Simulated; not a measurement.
Reactions of CH6OSSi2 (`CS[Si]O[SiH3]`).

Computed with an electronic-structure code on PBE0-D4/def2-TZVP structures; ΔE is electronic, products minus reactants. CCSD(T)/CBS is the MP2 limit (def2-TZVPP, def2-QZVPP) plus CCSD(T) − MP2 in def2-TZVPP, frozen cores. This one scheme is used for every species. Each species was taken in one conformer, which may not be the lowest.

Problem. Order these by ΔE at CCSD(T)/CBS, lowest first. (Best estimate.)
A. `CS[Si]O[SiH3]` + `CCSS` → `[SiH3]O[Si]S` + `CCSSC`
B. `CS[Si]O[SiH3]` + `C#CO` → `CS[Si]O` + `C#CO[SiH3]`
C. `CS[Si]O[SiH3]` + `C#CC(=C)O` → `O[Si]O[SiH3]` + `C#CC(=C)SC`
D. `CS[Si]O[SiH3]` + HCl → `CS[Si]Cl` + silanol
E. `CS[Si]O[SiH3]` + `CO[SiH](O)S` → `CS[Si]S` + `CO[SiH](O)O[SiH3]`
F. `CS[Si]O[SiH3]` + H₂S → `CS[Si]S` + silanol

Solution. C (-82.4 kJ/mol), E (-37.0 kJ/mol), A (-12.0 kJ/mol), B (+1.8 kJ/mol), D (+11.7 kJ/mol), F (+35.9 kJ/mol).

Largest T1 diagnostic: 0.015, for `CS[Si]S`.

Wall times of runs on species here: PBE0-D4/def2-TZVP vibrational analysis (13 runs), 1.5 s to 3.6 min each. They ran on 2 to 4 threads of various AMD EPYC, Arm Neoverse and Intel Xeon processors (where recorded). Some shared hosts; development build.
